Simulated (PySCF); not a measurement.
C3H12OSi2, SMILES [SiH3][SiH2]OCCC. Heavy atoms are numbered as in [CH3:1][CH2:2][CH2:3][O:4][SiH2:5][SiH3:6]. Hydrogens are named by the atom that carries them.

Geometry optimised at PBE-D3(BJ)/def2-SVP. Other conformers were not sampled.

All values below come from PBE/def2-TZVP (PySCF).

ESP charges are fitted to the potential on shells at 1.4 to 2.0 van der Waals radii. Atomic charges (e), one atom of each kind:

```tsv
atom	Mulliken	IAO	Löwdin	meta-Löwdin	ESP fit
C1 (CH3)	-0.37	-0.42	-0.33	-0.34	-0.36
C2 (CH2)	-0.13	-0.25	-0.31	-0.19	0.10
C3 (CH2)	-0.07	-0.05	-0.35	0.00	-0.19
O4	-0.31	-0.62	0.07	-0.59	-0.18
Si5 (SiH2)	0.24	0.67	0.04	0.58	0.25
Si6 (SiH3)	0.02	0.24	0.10	0.15	-0.02
H on C1	0.13	0.15	0.13	0.12	0.10
H on C2	0.09	0.14	0.14	0.11	0.02
H on C3	0.10	0.12	0.12	0.10	0.09
H on Si5	-0.04	-0.13	-0.03	-0.10	-0.06
H on Si6	-0.01	-0.08	-0.02	-0.05	-0.01
```

Computed Mayer and Wiberg (Löwdin basis) orders of the bonds:
```tsv
bond	Mayer	Wiberg
C1–C2	1.02	1.30
C2–C3	1.02	1.26
C3–O4	0.98	1.46
O4–Si5	1.17	1.55
Si5–Si6	0.96	1.16
```
